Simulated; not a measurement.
All-electron atom: Rg in [Rn] 5f14 6d8 7s1 7p2 (a chosen configuration; the ground configuration is not known). All-electron calculation, scalar-relativistic Kohn-Sham, LDA (Slater exchange, Perdew-Zunger correlation), spin-polarised, spherical densities, finite nucleus; open shells are filled with parallel spins first (spin-orbit coupling, left out, can overturn this in heavy ions); Fermi nuclear charge, rms radius 6.05 fm (estimated from 0.836 A^(1/3) + 0.57 fm). Program: a radial shooting solver on a logarithmic mesh with Libxc functionals.

Radial electron density D(r) = 4 pi r^2 rho(r):

```
   r/bohr * D(r) (the largest magnitude, 232, reaches the edge; | marks zero)
 0.001028 |               *
 0.001206 |                 *
 0.001427 |                    *
 0.001675 |                       *
 0.001981 |                           *
 0.002325 |                              *
  0.00275 |                                 *
 0.003227 |                                    *
 0.003817 |                                      *
  0.00448 |                                        *
 0.005299 |                                        *
 0.006219 |                                        *
 0.007356 |                                       *
 0.008633 |                                     *
  0.01021 |                                   *
  0.01198 |                                  *
  0.01418 |                                  *
  0.01677 |                                     *
  0.01968 |                                          *
  0.02328 |                                                *
  0.02732 |                                                     *
  0.03232 |                                                      *
  0.03792 |                                                    *
  0.04486 |                                               *
  0.05264 |                                           *
  0.06227 |                                            *
  0.07308 |                                                *
  0.08645 |                                                     *
   0.1014 |                                                    *
     0.12 |                                             *
   0.1408 |                                      *
   0.1666 |                                     *
   0.1955 |                                        *
   0.2313 |                                         *
   0.2714 |                                 *
    0.321 |                       *
   0.3767 |                 *
   0.4457 |                *
   0.5272 |                *
   0.6186 |              *
   0.7318 |          *
   0.8588 |       *
    1.016 |     *
    1.192 |   *
     1.41 |  *
    1.655 | *
    1.958 |*
    2.297 |*
    2.718 |*
    3.189 *
    3.773 *
    4.427 *
    5.237 *
    6.146 *
     7.27 *
    8.532 *
    10.09 *
    11.84 *
```

D(r) has 5 maxima, at r = 0.00538, 0.0315, 0.0914, 0.215, 0.494 bohr, and minima at 0.0125, 0.0561, 0.156, 0.415 bohr, inside which lie 1.78, 10.53, 30.22, 62.98 electrons.

Cost: the run behind this took 0.47 s (wall time) on one thread (processor not recorded).
